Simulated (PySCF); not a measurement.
An unknown is described by computed data only.

Formula: C5H4O3.

* NMR, other nuclei: isotropic shieldings of nuclei other than C and H, by class: -77 (1 O), 27 (1 O), 130 (1 O) ppm [GIAO PBE0/pcSseg-1]
* Dipole: 2.01 D [PBE0/pcSseg-1]
* 13C NMR: chemical shifts (computed TMS as zero) by class: 167.5 (1 C), 155.9 (1 C), 147.5 (1 C), 125.1 (1 C), 119.0 (1 C) ppm [GIAO PBE0/pcSseg-1]
* Rotational structure: rotational constants A, B, C: 5.363, 1.559, 1.208 GHz [GFN2-xTB]
* 1H NMR: chemical shifts (computed TMS as zero) by class: 8.31 (1 H), 7.50 (1 H), 7.11 (1 H), 6.21 (1 H) ppm [GIAO PBE0/pcSseg-1]

The electronic properties come from PySCF, for the isolated species, density fitting. Levels stand in brackets. The structure is a single GFN2-xTB conformer in the gas phase; no vibrational or solvent corrections. Each NMR value is the plain mean over a class of atoms that symmetry, rotation or inversion makes alike.

**Question.** Give a SMILES that accounts for the data.

**Answer.** Numbering: `[O:1]=[C:2]([OH:3])[c:4]1[cH:5][cH:6][o:7][cH:8]1`. Its formula, C5H4O3, gives 4 degrees of unsaturation: 1 ring and 3 π bonds in the structure found (Kekulé form). 5 carbons fall into 5 classes; from least to most shielded: carboxylic acid carbon [C2] (167.5 ppm), aromatic CH next to a ring oxygen [C8] (155.9 ppm), aromatic CH next to a ring oxygen [C6] (147.5 ppm), substituted aromatic carbon [C4] (125.1 ppm), aromatic CH carbon [C5] (119.0 ppm). Hydrogen classes from least to most shielded: 1 H on an aromatic CH next to a ring oxygen, C8 (8.31 ppm), 1 H on an aromatic CH next to a ring oxygen, C6 (7.50 ppm), 1 H on an aromatic CH carbon, C5 (7.11 ppm), 1 H on an acid hydroxyl oxygen, O3 (6.21 ppm). The other shieldings belong to: -77 ppm, acid carbonyl oxygen [O1]; 27 ppm, furan-type oxygen [O7]; 130 ppm, acid hydroxyl oxygen [O3]. The optimised geometry has point group Cs and is an asymmetric top. Structure: `O=C(O)c1ccoc1`. Computed isomers that give other values at the same levels: `O=C(O)c1ccco1` (13C chemical shifts (computed TMS as zero) by class: 162.8 (1 C), 151.3 (1 C), 150.0 (1 C), 129.6 (1 C), 119.1 (1 C) ppm); `O=C[C@@H]1C=COC1=O` (13C chemical shifts (computed TMS as zero) by class: 198.8 (1 C), 173.9 (1 C), 152.2 (1 C), 114.3 (1 C), 63.0 (1 C) ppm); `O=COC1=CC(=O)C1` (13C chemical shifts (computed TMS as zero) by class: 184.7 (1 C), 178.4 (1 C), 161.5 (1 C), 130.4 (1 C), 53.7 (1 C) ppm). The assignments are read from this structure; whether some other isomer fits the data as well wasn't checked.

Shape of the structure used: `[O:1]=[C:2]([OH:3])[c:4]1[cH:5][cH:6][o:7][cH:8]1`: O1–C2–C4–C5 180°, H–O3–C2–O1 0°.

Time and hardware: 4 timed runs behind this (PBE0/pcSseg-1 NMR shielding; inputs of 12 atoms) needed 14 to 55 s of wall time each, on one thread of AMD EPYC or Intel Xeon Platinum 8259CL (where recorded). Some hosts were shared, so the times are rough.
